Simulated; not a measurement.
`CC[C@@]12[C@H]3[C@H]4[C@H]5[C@@H]1[Hf]4532([CH3])([Cl])[O]C`, 27 atoms. Charge 0, multiplicity 1. Correlated methods include outer-core shells of Hf, which these sets cover unevenly. Hf takes the def2 core potential. Hardware: A = 11 threads of an AMD EPYC 7R13 on a shared host and a whole NVIDIA H100 80 GB; B = 11 threads of an AMD EPYC 7R13 on a shared host. Correlated methods freeze the cores.

**Question.** Give the basis size and wall time and peak host memory of each of these runs. RKS PBE0-D4/def2-TZVP relaxation (45 steps) [A]; RHF-CCSD(T)/def2-TZVPP energy [A]; RKS ωB97M-V/def2-QZVPP energy [A]; RHF-MP2/def2-QZVPP energy [A]; RKS ωB97M-V/def2-SVP energy [B]; RKS BHLYP-D4/def2-TZVPP energy [A]; RKS PBE0-D4/def2-QZVPP energy [A]; RKS PBE-QIDH (frozen core)/def2-TZVPP energy [A]; RKS ωB97X-V/def2-TZVPP energy [A]; direct RPA on PBE orbitals/def2-TZVPP energy [A]; RKS B97M-V/def2-TZVPP energy [A]; RKS PBE0-D4/def2-SVP energy [B]. (Best estimate.)

**Answer.** The program gave: Other jobs shared the machine, so times are rough.

```
                                level                        job  functions  wall time  peak host memory (GiB)
              RKS BHLYP-D4/def2-TZVPP                 energy [A]        618      2.3 s                     1.3
                RKS B97M-V/def2-TZVPP                 energy [A]        618      3.4 s                     1.4
                 RKS PBE0-D4/def2-SVP                 energy [B]        265      3.4 s                     1.7
               RKS ωB97X-V/def2-TZVPP                 energy [A]        618      3.6 s                     1.4
RKS PBE-QIDH (frozen core)/def2-TZVPP                 energy [A]        618      4.1 s                     4.3
               RKS PBE0-D4/def2-QZVPP                 energy [A]       1171      4.6 s                     1.9
direct RPA on PBE orbitals/def2-TZVPP                 energy [A]        618      4.9 s                     4.3
                   RHF-MP2/def2-QZVPP                 energy [A]       1171        7 s                     2.1
               RKS ωB97M-V/def2-QZVPP                 energy [A]       1171        7 s                     2.1
                 RKS ωB97M-V/def2-SVP                 energy [B]        265        9 s                     2.2
                RKS PBE0-D4/def2-TZVP  relaxation (45 steps) [A]        477       64 s                     1.4
               RHF-CCSD(T)/def2-TZVPP                 energy [A]        618      100 s                     4.1
```
